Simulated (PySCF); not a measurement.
Input for PySCF:
```python
from pyscf import gto, scf, dft, solvent

mol = gto.M(
    atom='''
C    -0.46891078    0.31035098   -0.08089819
N     0.61948968   -0.22459892    0.07286548
H    -1.52296309   -0.28991338   -0.02466928
''',
    basis='6-31+g*',
    charge=-1,
    spin=1,
    verbose=3,
)

mf = dft.UKS(mol)
mf.xc = 'm062x'
mf = mf.PCM()
mf.with_solvent.method = 'IEF-PCM'
mf.with_solvent.eps = 46.826
mf.kernel()
mf.analyze()
```

Problem. What does this run give for the nuclear repulsion energy, total energy, number of basis functions, HOMO energy?

Solution. 
The nuclear repulsion energy comes out as 22.5219 Eh, the total energy comes out as -93.446333 Ha and the number of basis functions is 38. The HOMO energy is -4.19 eV.

These values belong to the state on which the SCF converged, which isn't shown to be the lowest.
